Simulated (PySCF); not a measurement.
Compound: C8H6F2O.
Z-matrix (Å and degrees, PBE0-D3(BJ)/def2-SVP geometry), rows numbered from 1:
```
O 
C   1  1.2046
C   2  1.4803  1  124.29
C   3  1.3956  2  120.51  1  -179.33
C   4  1.3953  3  120.06  2   179.99
C   5  1.3904  4  119.90  3     0.14
C   6  1.4023  5  120.21  4    -0.07
C   7  1.5003  6  119.46  5   179.96
F   8  1.3523  7  110.29  6    58.41
F   8  1.3533  7  110.35  6   -59.49
C   7  1.3872  6  119.86  5    -0.09
H   2  1.1203  1  121.15  3   179.88
H   4  1.0941  3  119.57  2     0.04
H   5  1.0920  4  120.10  3  -179.84
H   6  1.0925  5  120.36  4   180.00
H   8  1.1036  7  112.24  6   179.52
H  11  1.0936  3  118.22  2    -0.10
```

Method used: PBE0-D3(BJ)/def2-SVP geometry optimisation, gas phase (PySCF 2.14.0).

Take the most abundant isotopes and a rigid rotor. The values belong to one conformer with, in the numbering `[O:1]=[CH:2][c:3]1[cH:4][cH:5][cH:6][c:7]([CH:8]([F:9])[F:10])[cH:11]1`, O1–C2–C3–C4 -179°, C6–C7–C8–F9 58°.

(1) What are A, B and C (MHz)?

(2) What kind of rotor is it?

(3) What does the inertial defect say?

(4) Give the other two planar moments, Paa and Pbb, and the rms extents of the mass along the axes.

(5) List the rotational levels J(Ka,Kc) to J = 4 (K).

(6) Which lines would a microwave search look for?

(7) Estimate the classical rotational partition function at 10 K, 50 K and 200 K.

Answers

(1) Ia = 252.12, Ib = 756.23, Ic = 918.59 u·Å²; 505379 MHz·u·Å²/I gives A = 2005, B = 668.3, C = 550.2 MHz.

(2) An asymmetric top. Ray's parameter κ = (2B − A − C)/(A − C) = -0.838; −1 is the prolate and +1 the oblate limit.

(3) Not planar: Δ = Ic − Ia − Ib = -89.77 u·Å². For a rigid frame Δ = −2 Σ m c², so Σ m c² = 44.88 u·Å² lies off the ab plane: 0.00 from hydrogen and 44.88 from heavier atoms. The atom farthest from that plane is 1.09 Å away.

(4) Paa = Σ m a² = (Ib + Ic − Ia)/2 = 711.35 and Pbb = Σ m b² = (Ia + Ic − Ib)/2 = 207.24 u·Å². With the mass M = 156.04 u, the rms extents √(P/M) along a, b and c are 2.14, 1.15, 0.54 Å.

(5) Above 0(0,0), as E/k:
J = 1: 1(0,1) 0.058, 1(1,1) 0.123, 1(1,0) 0.128
J = 2: 2(0,2) 0.175, 2(1,2) 0.234, 2(1,1) 0.251, 2(2,1) 0.443, 2(2,0) 0.444
J = 3: 3(0,3) 0.349, 3(1,3) 0.401, 3(1,2) 0.435, 3(2,2) 0.619, 3(2,1) 0.620, 3(3,1) 0.954, 3(3,0) 0.954
J = 4: 4(0,4) 0.579, 4(1,4) 0.622, 4(1,3) 0.679, 4(2,3) 0.852, 4(2,2) 0.858, 4(3,2) 1.188, 4(3,1) 1.188, 4(4,1) 1.656, 4(4,0) 1.656

(6) The dipole components are |μa| = 0.58 D, |μb| = 2.49 D, |μc| = 0.00 D; the mirror of this Cs structure is the ab plane, so μc vanishes by symmetry (the 0.01 D computed is a residue) and there are no c-type lines. Intensities carry the squares of the components, which stand as 0.05 : 1.00 (a : b). Some lines, for components of 0.1 D or more:

```json
{"type": "a", "branch": "Q", "J(Ka,Kc)": "3(1,2) ← 3(1,3)", "MHz": "708", "lower level (cm⁻¹)": "0.278"}
{"type": "b", "branch": "Q", "J(Ka,Kc)": "1(1,0) ← 1(0,1)", "MHz": "1454", "lower level (cm⁻¹)": "0.041"}
{"type": "a", "branch": "R", "J(Ka,Kc)": "2(1,2) ← 1(1,1)", "MHz": "2319", "lower level (cm⁻¹)": "0.085"}
{"type": "b", "branch": "R", "J(Ka,Kc)": "3(0,3) ← 2(1,2)", "MHz": "2400", "lower level (cm⁻¹)": "0.163"}
{"type": "a", "branch": "R", "J(Ka,Kc)": "3(1,3) ← 2(1,2)", "MHz": "3474", "lower level (cm⁻¹)": "0.163"}
{"type": "a", "branch": "R", "J(Ka,Kc)": "4(1,4) ← 3(1,3)", "MHz": "4623", "lower level (cm⁻¹)": "0.278"}
{"type": "b", "branch": "R", "J(Ka,Kc)": "3(1,3) ← 2(0,2)", "MHz": "4699", "lower level (cm⁻¹)": "0.122"}
{"type": "a", "branch": "R", "J(Ka,Kc)": "4(2,3) ← 3(2,2)", "MHz": "4868", "lower level (cm⁻¹)": "0.430"}
{"type": "a", "branch": "R", "J(Ka,Kc)": "4(3,2) ← 3(3,1)", "MHz": "4888", "lower level (cm⁻¹)": "0.663"}
{"type": "a", "branch": "R", "J(Ka,Kc)": "4(3,1) ← 3(3,0)", "MHz": "4890", "lower level (cm⁻¹)": "0.663"}
{"type": "a", "branch": "R", "J(Ka,Kc)": "4(1,3) ← 3(1,2)", "MHz": "5094", "lower level (cm⁻¹)": "0.302"}
{"type": "b", "branch": "R", "J(Ka,Kc)": "2(2,1) ← 1(1,0)", "MHz": "6564", "lower level (cm⁻¹)": "0.089"}
{"type": "b", "branch": "R", "J(Ka,Kc)": "2(2,0) ← 1(1,1)", "MHz": "6689", "lower level (cm⁻¹)": "0.085"}
{"type": "b", "branch": "R", "J(Ka,Kc)": "3(2,2) ← 2(1,1)", "MHz": "7664", "lower level (cm⁻¹)": "0.174"}
{"type": "b", "branch": "Q", "J(Ka,Kc)": "4(4,0) ← 4(3,1)", "MHz": "9752", "lower level (cm⁻¹)": "0.826"}
{"type": "b", "branch": "R", "J(Ka,Kc)": "4(4,1) ← 3(3,0)", "MHz": "14642", "lower level (cm⁻¹)": "0.663"}
```

(7) Point group Cs, symmetry number σ = 1; q = (√π/σ)·√((kT/h)³/(ABC)), k/h = 20836.6 MHz/K: 6210 at 10 K, 69400 at 50 K, 555000 at 200 K.

Not checked by PBE0-D3(BJ)/def2-SVP frequencies. Zero-point vibration and centrifugal distortion are left out.

Time and hardware: the PBE0-D3(BJ)/def2-SVP geometry optimisation behind this (17 atoms in its input) needed 3.7 min of wall time on one thread of Intel Xeon Platinum 8488C, with a peak memory of 0.78 GiB. The host was shared with other jobs, which can slow a run.
